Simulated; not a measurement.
All-electron atom: Lr I in [Rn] 5f14 6d1.5 7s0.5 7p1 (fractional occupations, a model configuration).

All-electron calculation, scalar-relativistic Kohn-Sham, PBE, spin-unpolarised, spherical densities, point nucleus. Program: a radial shooting solver on a logarithmic mesh with Libxc functionals.

Energy parts (hartree):
total: -37549.0105
kinetic: 47051.0373
electron-nucleus: -97733.2710
Hartree: 13715.9573
exchange-correlation: -582.7341

Orbitals (lengths in bohr, moments of r in powers of bohr; r(max) is where P^2 peaks):
\begin{tabular}{lrrrr}
orbital & occ. & eigenvalue (hartree) & <r^2> & r(max) \\ \hline
1s & 2 & -5672.352 & 0.0001855 & 0.006451 \\
2s & 2 & -1109.884 & 0.002731 & 0.04001 \\
2p & 6 & -875.6702 & 0.002641 & 0.03566 \\
3s & 2 & -289.9082 & 0.01760 & 0.1145 \\
3p & 6 & -226.6084 & 0.02000 & 0.1206 \\
3d & 10 & -181.8418 & 0.01686 & 0.09922 \\
4s & 2 & -78.55102 & 0.07942 & 0.2538 \\
4p & 6 & -58.02223 & 0.09657 & 0.2777 \\
4d & 10 & -40.95793 & 0.1042 & 0.2801 \\
4f & 14 & -24.03865 & 0.09723 & 0.2385 \\
5s & 2 & -18.41890 & 0.3191 & 0.5133 \\
5p & 6 & -11.78904 & 0.4182 & 0.5789 \\
5d & 10 & -5.86100 & 0.5594 & 0.6429 \\
5f & 14 & -0.48456 & 1.205 & 0.7623 \\
6s & 2 & -2.66401 & 1.533 & 1.069 \\
6p & 6 & -1.14975 & 2.573 & 1.317 \\
6d & 1.5 & -0.09021 & 11.81 & 2.073 \\
7s & 0.5 & -0.22879 & 13.18 & 2.852 \\
7p & 1 & -0.06837 & 33.73 & 4.463 \\
\end{tabular}

The highest occupied level is 7p at -1.860 eV. Summed over all electrons, <r^2> = 105.6 bohr^2, which gives a Langevin (diamagnetic) susceptibility term of -83.7 x 10^-6 cm^3/mol. The density falls to 0.001 e/bohr^3 at r = 5.26 bohr.

Cost: the calculation behind this took 0.32 s on one thread (processor not recorded).
